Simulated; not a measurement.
Rn III, 84 electrons, occupied as [Xe] 4f14 5d10 6p6 (not the ground configuration). Method: scalar-relativistic Kohn-Sham, PBE, spin-polarised, spherical densities, finite nucleus; Fermi nuclear charge, rms radius 5.6915 fm; computed with a radial shooting solver on a logarithmic mesh with Libxc functionals.

Unscreened Slater integrals over Kohn-Sham orbitals (eV). They are taken over the spin-up orbitals.

F0(6p,6p): 11.129
F2(6p,6p): 6.1067
F0(6p,5d): 13.585
F2(6p,5d): 4.4754
G1(6p,5d): 1.5004
G3(6p,5d): 1.3638
F0(6p,5p): 13.924
F2(6p,5p): 3.6568
G0(6p,5p): 0.62711
G2(6p,5p): 0.85997
F0(5d,5d): 22.968
F2(5d,5d): 12.153
F4(5d,5d): 8.2116
F0(5d,5p): 25.102
F2(5d,5p): 12.977
G1(5d,5p): 16.023
G3(5d,5p): 10.054
F0(5p,5p): 28.115
F2(5p,5p): 15.201

The calculation behind this needed 0.28 s of wall time on one thread of Arm Neoverse V2. The host was shared with other jobs.
